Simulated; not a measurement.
Reactions of F$_{3}$H$_{2}$NSi, SMILES `N[Si](F)(F)F`.

Program: an electronic-structure code. Geometries: PBE0-D4/def2-TZVP. ΔE: electronic, gas phase. CCSD(T)/CBS adds triple-zeta CCSD(T) − MP2 to the extrapolated MP2 energy (def2 sets, frozen cores). Small cases extrapolate CCSD(T) itself. Functionals use def2-TZVPP. B3LYP here is the variant with VWN-RPA as its local correlation; programs differ in this. No spin–orbit coupling; open shells (•) take unrestricted orbitals. Spin–orbit coupling would lower the free atoms: a little for F. For Se outer-core shells are correlated without core-valence functions, so the limit isn't a true one: a few kJ/mol of doubt a bond, and 10 to 20 or more in all where bonds break to atoms. Scalar relativity is left out up to krypton. Each species was taken in one conformer, which may not be the lowest.

| reaction | CCSD(T)/CBS(def2) (kJ/mol) |
| --- | --- |
| `N[Si](F)(F)F` + CH₃SH → `CS[Si](F)(F)F` + NH₃ | 16 |
| `N[Si](F)(F)F` + `CC#CC(F)F` → `N[SiH](F)F` + `CC#CC(F)(F)F` | 191 |
| `N[Si](F)(F)F` + SiH₄ → `N[Si](F)(F)[SiH3]` + H–F | 166 |
| `N[Si](F)(F)F` + `B[Se]C=C` → `C=C[Se][Si](F)(F)F` + `BN` | ? |
| `N[Si](F)(F)F` + `[OH]`• → `[NH][Si](F)(F)F`• + H₂O | ? |
| `N[Si](F)(F)F` → F• + `N[Si](F)F`• | ? |
| `N[Si](F)(F)F` + `F[C](F)F`• → `[NH][Si](F)(F)F`• + `FC(F)F` | 40 |
| `N[Si](F)(F)F` + `NC(Cl)=[Se]` → `N[Si](N)(F)F` + `FC(Cl)=[Se]` | 158 |
| `N[Si](F)(F)F` → H• + `[NH][Si](F)(F)F`• | 519 |

Q: Fill in the missing values. (Best estimate.)

A: The calculation gave: `N[Si](F)(F)F` + `B[Se]C=C` → `C=C[Se][Si](F)(F)F` + `BN`: -21.3 kJ/mol; `N[Si](F)(F)F` + `[OH]`• → `[NH][Si](F)(F)F`• + H₂O: -10.2 kJ/mol; `N[Si](F)(F)F` → F• + `N[Si](F)F`•: +704.6 kJ/mol.

Largest T1 diagnostic: 0.016, for `NC(Cl)=[Se]`.

Extrapolated directly: `N[Si](F)(F)F` → F• + `N[Si](F)F`•.

Wall times of runs on species here (2 to 10 atoms): PBE0-D4/def2-TZVPP single point (22 runs), 0.15 to 12 s each on 2 to 4 threads, plus one NVIDIA H100 GPU for one of the runs; PBE0-D4/def2-TZVP vibrational analysis (21 runs), 0.8 s to 6.4 min each on 2 to 4 threads. They ran on various AMD EPYC, Arm Neoverse and Intel Xeon processors (where recorded). Some hosts and some GPUs were shared with other jobs. The program was a development build.
